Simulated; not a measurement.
Species: CH$_{3}$AlBr$_{2}$O, net charge 0, singlet state. SMILES: C[O][Al]([Br])[Br]

Atoms: C1, O2, Al3, Br4, Br5, H6, H7, H8. Bonds: C1-O2, C1-H6, C1-H7, C1-H8, O2-Al3, Al3-Br4, Al3-Br5.

Optimised bond lengths (Å) and angles (degrees) at several levels: HF/def2-TZVP with the program; PBE/def2-TZVP with the program; B3LYP-D3(BJ)/def2-TZVP with the program; PBE0/def2-TZVP with the program; wB97X-V/def2-TZVP with the program.

| coordinate | HF/def2-TZVP | PBE/def2-TZVP | B3LYP-D3(BJ)/def2-TZVP | PBE0/def2-TZVP | wB97X-V/def2-TZVP |
|---|---|---|---|---|---|
| C1-O2 | 1.391 | 1.419 | 1.413 | 1.402 | 1.412 |
| C1-H6 | 1.085 | 1.103 | 1.094 | 1.095 | 1.096 |
| C1-H7 | 1.083 | 1.101 | 1.092 | 1.094 | 1.094 |
| O2-Al3 | 1.640 | 1.686 | 1.669 | 1.665 | 1.667 |
| Al3-Br4 | 2.240 | 2.246 | 2.238 | 2.230 | 2.227 |
| Al3-Br5 | 2.249 | 2.259 | 2.250 | 2.241 | 2.238 |
| O2-C1-H6 | 111.7 | 112.5 | 112.1 | 112.3 | 112.0 |
| O2-C1-H7 | 109.7 | 109.4 | 109.4 | 109.7 | 109.4 |
| H6-C1-H7 | 108.6 | 108.6 | 108.7 | 108.4 | 108.7 |
| H7-C1-H8 | 108.4 | 108.3 | 108.5 | 108.2 | 108.5 |
| C1-O2-Al3 | 145.0 | 133.9 | 135.9 | 136.6 | 135.8 |
